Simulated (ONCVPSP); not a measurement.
# LDA (Perdew-Wang 92) ONCV dataset for nobelium (No), scalar-relativistic all-electron reference.

| Quantity | Value |
| --- | --- |
| Element | No |
| Generator | ONCVPSP 4.0.1 |
| Type | optimised norm-conserving Vanderbilt (ONCV) |
| Functional | LDA (Perdew-Wang 92) |
| Relativity | scalar-relativistic |
| Frozen core | [Xe] 4f14 5d10 |
| Valence charge | 24 |
| Reference configuration | 5f14 6s2 6p6 (charge +2) |
| Partial waves | 6s: rc 1.65 bohr, ncon 4, nbas 7, qcut 6.2 1/bohr, 3 projectors, debl 1.2 Ha; 6p: rc 1.50 bohr, ncon 5, nbas 9, qcut 5.4 1/bohr, 1 projector; d scattering state at 0.12 Ha: rc 1.40 bohr, ncon 4, nbas 7, qcut 6.6 1/bohr, 1 projector; 5f: rc 0.90 bohr, ncon 4, nbas 8, qcut 14 1/bohr, local |
| Local potential | the f channel |
| Core correction | polynomial model core, fcfact 0.15 |

In the s channel the program set the typed energies aside and used -2.928, 0.250, 1.450 Ha. In the d channel the program set the typed energies aside and used 0.050 Ha.

All-electron outer shells of the reference configuration (LDA (PZ), scalar-relativistic, ld1.x):

```json
{"shell": "6p", "level (eV)": "-41.12", "outermost node (bohr)": "0.73", "outermost maximum (bohr)": "1.35"}
{"shell": "5f", "level (eV)": "-21.20", "outermost node (bohr)": "0.36", "outermost maximum (bohr)": "0.79"}
```

Results:

- Cutoffs needed: 95 Ha and 277 Ha (the cutoffs (Ha) at which the residual kinetic energy of the hardest occupied pseudo-wave falls to 1 and 0.1 mHa per electron)
- Ghost test: ghosts flagged at negative energy: s at -355.9 eV, p at -280.4 eV, d at -77.2 eV; no localised positive-energy state flagged; a true bound ghost makes a file unfit for plane-wave use
- Configuration tests: 1 of 4 tests not solved or not reliable
- rms error of d²Exc/dni dnj: 5.32 mHa without and 1.57 mHa with the model core

Generation and tests took about 5.8 s on one core of a shared server CPU.
